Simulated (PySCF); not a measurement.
C₂H₃N, charge -1, doublet, at a GFN2-xTB geometry (a state made from the parent by changing its charge; the spin is typed, not shown lowest) (in this run its highest filled SCF level lies above zero, so its values depend strongly on the basis, on diffuse functions most of all); PySCF with MP2/3-21G.

A correct input:

Input for PySCF:
```python
from pyscf import gto, scf, mp

mol = gto.Mole()
mol.atom = '''
C 
C  1 1.554438
N  2 1.228414 1 128.642980
H  1 1.098891 2 109.406832 3 121.308031
H  1 1.098891 4 107.383376 2 -118.648733
H  1 1.111886 5 107.329539 4 115.128484
'''
mol.basis = '3-21g'
mol.charge = -1
mol.spin = 1
mol.verbose = 4
mol.build()

mf = scf.UHF(mol)
mf.kernel()

pt = mp.MP2(mf)
pt.kernel()
print('E(MP2) = %.10f' % pt.e_tot)
mf.analyze()
```

It converges to -131.34344 Eh.

Edit:
```diff
 mf = scf.UHF(mol)
+mf.max_cycle = 2
 mf.kernel()
```

### Question
What does the program do after this edit?

### Answer
The correlated step ran on an unconverged SCF. The run doesn't converge: `SCF not converged.`.

Edit:
```diff
 mol.charge = -1
-mol.spin = 1
+mol.spin = 3
 mol.build()
```

### Question
What does the program do after this edit?

### Answer
The spin was typed as 3, another state of the same parity. The run ends without an error, but with the wrong result: -131.13105 Eh against -131.34344 Eh for the correct input (133.3 kcal/mol). Signs: electrons (alpha, beta) 13, 10 in place of 12, 11; <S^2> 3.76 in place of 0.80; MP2 correlation energy -0.2195 Eh in place of -0.2785 Eh.

Edit:
```diff
 mol.spin = 1
+mol.max_memory = 4
 mol.build()
```

### Question
What does the program do after this edit?

### Answer
max_memory was typed in GB, but PySCF reads MB. The program accepts it and gives the same energy as the correct input, -131.34344 Eh, so here the slip does no harm.

Edit:
```diff
 mol.basis = '3-21g'
-mol.charge = -1
 mol.spin = 1
```

### Question
Predict the outcome of the edited job.

### Answer
The charge was left out. The program stops before any SCF cycle: `RuntimeError: Electron number 22 and spin 1 are not consistent`.
